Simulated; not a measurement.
The numbers below are computed, except where a source is named.
Es6+, 93 electrons, occupied as [Rn] 5f7. Level of theory: Dirac Kohn-Sham, BLYP, spin-unpolarised, spherical densities, finite nucleus; open shells fill j = l - 1/2 first; Fermi nuclear charge, rms radius 5.85 fm (estimated from 0.836 A^(1/3) + 0.57 fm) (a radial shooting solver on a logarithmic mesh with Libxc functionals).

Spin-orbit splittings of the eigenvalues, e(l+1/2) - e(l-1/2), with zeta = 2 splitting/(2l+1) and mean radii in bohr:

| shell | occ. | splitting (eV) | zeta (eV) | <r> j=l-1/2 | <r> j=l+1/2 |
|---|---|---|---|---|---|
| 2p | 6 | 5550 | 3700 | 0.04024 | 0.05148 |
| 3p | 6 | 1303 | 868.7 | 0.1229 | 0.1430 |
| 3d | 10 | 252.3 | 100.9 | 0.1227 | 0.1285 |
| 4p | 6 | 352.3 | 234.8 | 0.2808 | 0.3193 |
| 4d | 10 | 62.90 | 25.16 | 0.3132 | 0.3243 |
| 4f | 14 | 17.37 | 4.962 | 0.3074 | 0.3127 |
| 5p | 6 | 91.14 | 60.76 | 0.5947 | 0.6741 |
| 5d | 10 | 13.74 | 5.497 | 0.7346 | 0.7608 |
| 5f | 7 | 2.247 | 0.6421 | 0.9831 | 1.003 |
| 6p | 6 | 17.98 | 11.99 | 1.317 | 1.505 |

The run behind this took 0.18 s on one thread (processor not recorded).
